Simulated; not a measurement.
One change: `CC(C)N` becomes `BOC(C)C`.

PBE0-D4/def2-TZVP geometries, multiplicity 1. Each molecule was computed in one conformer, which needn't be the lowest.

```json
{"property": "HOMO–LUMO gap (PBE0/def2-TZVPP) / eV", "`CC(C)N`": "7.82"}
{"property": "HOMO–LUMO gap (B3LYP/def2-TZVPP) / eV", "`CC(C)N`": "7.24"}
{"property": "LUMO energy (B3LYP/def2-TZVPP) / eV", "`CC(C)N`": "0.64"}
{"property": "zero-point energy (PBE0-D4/def2-TZVP) / kJ/mol", "`CC(C)N`": "317.5"}
{"property": "LUMO energy (ωB97M-V/def2-TZVPP) / eV", "`CC(C)N`": "2.40"}
{"property": "HOMO–LUMO gap (ωB97M-V/def2-TZVPP) / eV", "`CC(C)N`": "11.65"}
```

Q: What does the change do to each property? (Estimate.)

A: The calculation gave: 
```tsv
property	`BOC(C)C`	shift
HOMO–LUMO gap (PBE0/def2-TZVPP) / eV	8.19	0.37
HOMO–LUMO gap (B3LYP/def2-TZVPP) / eV	7.74	0.50
LUMO energy (B3LYP/def2-TZVPP) / eV	-0.53	-1.17
zero-point energy (PBE0-D4/def2-TZVP) / kJ/mol	315.5	-2.0
LUMO energy (ωB97M-V/def2-TZVPP) / eV	1.54	-0.86
HOMO–LUMO gap (ωB97M-V/def2-TZVPP) / eV	12.38	0.73
```

With PBE0 the HOMO falls by 1.65 eV and the LUMO falls by 1.28 eV, so the gap widens by about 0.37 eV. PBE moves the HOMO by -1.66 eV and ωB97M-V by -1.60 eV. The zero-point energy changes by -2.0 kJ/mol with +3 modes.

B3LYP here is the variant with VWN-RPA as its local correlation; programs differ in this.

Positive LUMOs are unbound, so they and the gaps depend on the basis.

Wall times of runs on species here (13 to 14 atoms): PBE0-D4/def2-TZVPP single point (2 runs), 2.2 to 2.9 s each; B97M-V/def2-TZVPP single point (2 runs), 7.5 to 8.5 s each; wB97M-V/def2-TZVPP single point (2 runs), 9 to 11 s each; PBE0-D4/def2-TZVP relaxation (2 runs), 14 to 18 s each; PBE0-D4/def2-TZVP vibrational analysis (2 runs), 1.7 to 2.8 min each. They ran on 4 threads of Arm Neoverse V2 (where recorded). Some hosts were shared, and the program was a development build.
